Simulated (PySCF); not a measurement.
Members of one series of related molecules.

All values: PBE0/pcSseg-1 (PySCF) at GFN2-xTB geometries, gas phase, one conformer each.

Question: Rank by HOMO energy, lowest first.
A. `F[C@@H]1[SiH2]CC[C@H]1C[SiH3]`
B. `C[SiH2]C[C@@H]1C(=O)C[SiH2][C@@H]1F`
C. `[SiH2](C)C[C@@H]1CCC[C@H]1F`
D. `C[SiH2]/C=C1\CC[SiH2][C@@H]1F`
E. `C([SiH2]C)(=O)[C@@H]1CC[SiH2][C@H]1F`
F. `C[SiH2]C[C@@H]1CC(=O)[SiH2][C@H]1F`

Answer: C (-8.09 eV), A (-7.88 eV), B (-7.49 eV), D (-7.18 eV), E (-6.98 eV), F (-6.75 eV).

Question: Rank by the highest IAO charge on any atom, lowest value first.
A. `[C@@H]1(F)[SiH2]CC[C@H]1C[SiH3]`
B. `C[SiH2]C[C@@H]1C(=O)C[SiH2][C@@H]1F`
C. `C[SiH2]C[Si@@H]1CC[SiH2][C@H]1F`
D. `C(=C1\[C@@H](F)[SiH2]CC1)/[SiH2]C`

Answer: A (+0.731 e), D (+0.757 e), B (+0.772 e), C (+0.887 e).

Question: Rank by the lowest IAO charge on any atom, highest value first.
A. `C[SiH2]/C=C1\CC[SiH2][C@@H]1F`
B. `F[C@@H]1[SiH2]CC[C@H]1C[SiH3]`
C. `[SiH2]1[C@H]([C@H](C[SiH2]C)[SiH2]C1)F`

Answer: B (-0.544 e), A (-0.712 e), C (-0.832 e).

All values together:

| SMILES | change | formula | μ (D) | HOMO (eV) | LUMO (eV) | lowest IAO charge (e) | highest IAO charge (e) | lowest Hirshfeld charge (e) | highest Hirshfeld charge (e) |
| --- | --- | --- | --- | --- | --- | --- | --- | --- | --- |
| C[SiH2]C[C@@H]1CC[SiH2][C@@H]1F | parent | C6H15FSi2 | 1.78 | -7.92 | 0.64 | -0.713 (C) | +0.757 (Si) | -0.214 (C) | +0.340 (Si) |
| C[SiH2]C[C@@H]1CCC[C@H]1F | Si replaced by C | C7H15FSi | 2.19 | -8.09 | 1.19 | -0.718 (C) | +0.764 (Si) | -0.216 (C) | +0.341 (Si) |
| C[SiH2]/C=C1\CC[SiH2][C@@H]1F | C-C bond made double | C6H13FSi2 | 1.77 | -7.18 | -0.45 | -0.712 (C) | +0.757 (Si) | -0.212 (C) | +0.346 (Si) |
| C[SiH2]C[C@@H]1C(=O)C[SiH2][C@@H]1F | CH2 replaced by C=O | C6H13FOSi2 | 3.51 | -7.49 | -0.97 | -0.712 (C) | +0.772 (Si) | -0.216 (C) | +0.347 (Si) |
| F[C@@H]1[SiH2]CC[C@H]1C[SiH3] | terminal C group replaced by H | C5H13FSi2 | 2.48 | -7.88 | 0.53 | -0.544 (C) | +0.731 (Si) | -0.161 (C) | +0.341 (Si) |
| C[SiH2]C[C@@H]1[SiH2]C[SiH2][C@H]1F | C replaced by Si | C5H15FSi3 | 2.25 | -7.63 | 0.43 | -0.832 (C) | +0.755 (Si) | -0.250 (C) | +0.346 (Si) |
| C[SiH2]C[C@@H]1CC(=O)[SiH2][C@H]1F | CH2 replaced by C=O | C6H13FOSi2 | 2.07 | -6.75 | -1.41 | -0.718 (C) | +0.757 (Si) | -0.223 (O) | +0.351 (Si) |
| C[SiH2]C[Si@@H]1CC[SiH2][C@H]1F | C replaced by Si | C5H15FSi3 | 2.29 | -7.51 | 0.23 | -0.825 (C) | +0.887 (Si) | -0.249 (C) | +0.359 (Si) |
| C[SiH2]C(=O)[C@@H]1CC[SiH2][C@H]1F | CH2 replaced by C=O | C6H13FOSi2 | 2.96 | -6.98 | -1.48 | -0.712 (C) | +0.740 (Si) | -0.207 (C) | +0.343 (Si) |

Conformers: `[CH3:1][SiH2:2][CH2:3][C@@H:4]1[CH2:5][CH2:6][SiH2:7][C@@H:8]1[F:9]` with C1–Si2–C3–C4 167°, Si2–C3–C4–C5 179°, C3–C4–C5–C6 -176°, C4–C5–C6–Si7 39°, C5–C6–Si7–C8 -15°, C6–Si7–C8–F9 106°; `[CH3:1][SiH2:2][CH2:3][C@@H:4]1[CH2:5][CH2:6][CH2:7][C@H:8]1[F:9]` with C1–Si2–C3–C4 172°, Si2–C3–C4–C5 -179°, C3–C4–C5–C6 -161°, C4–C5–C6–C7 42°, C5–C6–C7–C8 -30°, C6–C7–C8–F9 -112°; `[CH3:1][SiH2:2]/[CH:3]=[C:4]1\[CH2:5][CH2:6][SiH2:7][C@@H:8]1[F:9]` with C1–Si2–C3–C4 -175°, C3–C4–C5–C6 -126°, C4–C5–C6–Si7 -36°, C5–C6–Si7–C8 12°, C6–Si7–C8–F9 136°; `[CH3:1][SiH2:2][CH2:3][C@@H:4]1[C:5](=[O:6])[CH2:7][SiH2:8][C@@H:9]1[F:10]` with C1–Si2–C3–C4 113°, Si2–C3–C4–C5 -51°, C3–C4–C5–O6 14°, C4–C5–C7–Si8 24°, C5–C7–Si8–C9 -3°, C7–Si8–C9–F10 99°; `[F:1][C@@H:2]1[SiH2:3][CH2:4][CH2:5][C@H:6]1[CH2:7][SiH3:8]` with C5–C6–C7–Si8 -179°, F1–C2–Si3–C4 -130°, C2–Si3–C4–C5 -16°, Si3–C4–C5–C6 40°, C4–C5–C6–C7 -175°; `[CH3:1][SiH2:2][CH2:3][C@@H:4]1[SiH2:5][CH2:6][SiH2:7][C@H:8]1[F:9]` with C1–Si2–C3–C4 160°, Si2–C3–C4–Si5 -179°, C3–C4–Si5–C6 -82°, C4–Si5–C6–Si7 -18°, Si5–C6–Si7–C8 -3°, C6–Si7–C8–F9 -87°; `[CH3:1][SiH2:2][CH2:3][C@@H:4]1[CH2:5][C:6](=[O:7])[SiH2:8][C@H:9]1[F:10]` with C1–Si2–C3–C4 98°, Si2–C3–C4–C5 -59°, C3–C4–C5–C6 -70°, C4–C5–C6–O7 146°, C5–C6–Si8–C9 9°, C6–Si8–C9–F10 -99°; `[CH3:1][SiH2:2][CH2:3][Si@@H:4]1[CH2:5][CH2:6][SiH2:7][C@H:8]1[F:9]` with C1–Si2–C3–Si4 64°, Si2–C3–Si4–C5 177°, C3–Si4–C5–C6 -152°, Si4–C5–C6–Si7 45°, C5–C6–Si7–C8 -35°, C6–Si7–C8–F9 -108°; `[CH3:1][SiH2:2][C:3](=[O:4])[C@@H:5]1[CH2:6][CH2:7][SiH2:8][C@H:9]1[F:10]` with C1–Si2–C3–O4 -5°, Si2–C3–C5–C6 -96°, C3–C5–C6–C7 -63°, C5–C6–C7–Si8 -32°, C6–C7–Si8–C9 6°, C7–Si8–C9–F10 -95°.

Give the shifts from the parent, `C[SiH2]C[C@@H]1CC[SiH2][C@@H]1F`.

```tsv
SMILES	change in μ (D)	change in HOMO (eV)	change in LUMO (eV)
C[SiH2]C[C@@H]1CCC[C@H]1F	+0.41	-0.17	+0.55
C[SiH2]/C=C1\CC[SiH2][C@@H]1F	-0.01	+0.74	-1.09
C[SiH2]C[C@@H]1C(=O)C[SiH2][C@@H]1F	+1.73	+0.43	-1.61
F[C@@H]1[SiH2]CC[C@H]1C[SiH3]	+0.70	+0.04	-0.11
C[SiH2]C[C@@H]1[SiH2]C[SiH2][C@H]1F	+0.47	+0.29	-0.21
C[SiH2]C[C@@H]1CC(=O)[SiH2][C@H]1F	+0.29	+1.17	-2.05
C[SiH2]C[Si@@H]1CC[SiH2][C@H]1F	+0.51	+0.41	-0.41
C[SiH2]C(=O)[C@@H]1CC[SiH2][C@H]1F	+1.18	+0.94	-2.12
```

Run times: 9 timed runs behind this (PBE0/pcSseg-1 NMR shielding; inputs of 21 to 24 atoms) took 68 s to 2.5 min of wall time each (median 2 min), on one thread of Arm Neoverse N1 or Arm Neoverse V2. The hosts were shared, so the times are rough.
